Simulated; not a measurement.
A barrier at the coupled-cluster level

Start structure (CH₆O₂SSi, singlet), relaxed at PBE0-D4/def2-TZVP:

| atom | x (Å) | y (Å) | z (Å) |
| --- | --- | --- | --- |
| H1 | 1.3394 | 1.3789 | 0.8366 |
| Si2 | 0.6825 | 0.9917 | -0.4272 |
| C3 | -0.9956 | 0.0773 | -0.0692 |
| S4 | -2.3869 | 0.9785 | -0.7061 |
| O5 | -1.1297 | -0.9746 | 0.5107 |
| H6 | 0.5745 | -1.5250 | 1.0378 |
| O7 | 1.5286 | -1.3443 | 1.0417 |
| H8 | 1.5183 | 0.1764 | -1.3341 |
| H9 | 0.2460 | 2.2165 | -1.1539 |
| H10 | -3.3073 | 0.0887 | -0.2870 |
| H11 | 1.9303 | -2.0640 | 0.5507 |

The step: CH₄OSSi ([O][C]([SiH3])[SH]) + H₂O → CH₄OSSi ([OH][C]([SiH2])[SH]) + H₂O; bonds formed: H1–O7, O5–H6; bonds broken: H1–Si2, H6–O7. Basis: def2-TZVPP and def2-QZVPP; cores frozen in the correlated methods. Extrapolation: Hartree–Fock as exp(−7.88 √X), correlation as X^−2.97. Energies below are by CCSD(T) at an estimated basis limit (MP2 extrapolated from triple and quadruple zeta, plus CCSD(T) − MP2 in triple zeta).

(1) What are the electronic barrier and the energy of the step, from the start structure to the end structure? (To be estimated.)

No T1 diagnostic of these runs exceeds 0.021. The restricted Hartree–Fock reference is unstable towards an unrestricted one at one or more of these structures.

Results:

(1) By the calculation: Barrier 1.957 eV; step energy 1.434 eV (uphill); reverse barrier, their difference, 0.523 eV. Barrier and step energy count from the start structure, the reverse barrier from the end structure.

The saddle point: One imaginary mode of 1060i cm⁻¹.
| pair | start (Å) | saddle (Å) | end (Å) |
| --- | --- | --- | --- |
| H1–O7 | 2.74 | 1.12 | 0.97 |
| O5–H6 | 1.87 | 1.28 | 1.00 |
| H1–Si2 | 1.48 | 1.94 | 2.64 |
| H6–O7 | 0.97 | 1.15 | 1.66 |

Zero-point energy (harmonic, PBE0-D4): ZPE is 1.854 eV at the start and 1.762 eV at the saddle, so the barrier goes from 1.957 to 1.864 eV.

Labels in which every atom is bracketed show which atoms are joined, not bond orders.

For scale, one of the runs: CCSD(T)/def2-TZVPP, 261 basis functions, launched by `dft run in.yaml --threads 8 --pin off --events-out ev --progress --plain --max-ram 19148MiB`. The run took 26 s on 8 CPU threads of an AMD EPYC 9R45 (shared host), with 6.2 GiB of host memory at its peak.
